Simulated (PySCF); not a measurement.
Isomers of C4H9ClSi, one conformer each; single-point electronic energies without zero-point terms and without any empirical dispersion term.

Computed with PySCF at CAM-B3LYP/def2-SVPD, non-relativistic, each on one gas-phase PBE0-D3(BJ)/def2-SVP geometry that isn't relaxed in the solvent. The solvent is an IEF-PCM continuum (van der Waals radii × 1.2). Specific hydrogen bonds and non-electrostatic terms are outside this model.

```json
{"isomer": "`Cl[SiH]1CCCC1`", "relative energy, gas (kJ/mol)": "0.0", "dipole (D)": "2.27"}
{"isomer": "`[SiH3][C@H]1C[C@H](Cl)C1`", "relative energy, gas (kJ/mol)": "254.5", "dipole (D)": "1.78"}
```

Question: How do the relative energies look in benzene (ε = 2.271)?

Answer: 
```tsv
isomer	relative energy, solvent (kJ/mol)	E(solvent) − E(gas) (kJ/mol)	dipole in solvent (D)
`Cl[SiH]1CCCC1`	0.0	-4.2	2.59
`[SiH3][C@H]1C[C@H](Cl)C1`	253.1	-5.6	2.03
```

The order is unchanged. Conformers: `[Cl:1][SiH:2]1[CH2:3][CH2:4][CH2:5][CH2:6]1` with Cl1–Si2–C3–C4 125°, Si2–C3–C4–C5 -33°, C3–C4–C5–C6 50°, C4–C5–C6–Si2 -39°; `[SiH3:1][C@H:2]1[CH2:3][C@H:4]([Cl:5])[CH2:6]1` with Si1–C2–C3–C4 99°, C2–C3–C4–Cl5 141°, C3–C4–C6–C2 -19°, Si1–C2–C6–C4 -99°. `[SiH3][C@H]1C[C@H](Cl)C1` gains most from the continuum, while `Cl[SiH]1CCCC1` has the largest gas-phase dipole. The gains span 1.4 kJ/mol, the gas-phase energies 254.5 kJ/mol.

Cost: 4 timed runs behind this (TDDFT CAM-B3LYP/def2-SVPD; inputs of 15 atoms) took 85 to 99 s of wall time each, on one thread (processor not recorded).
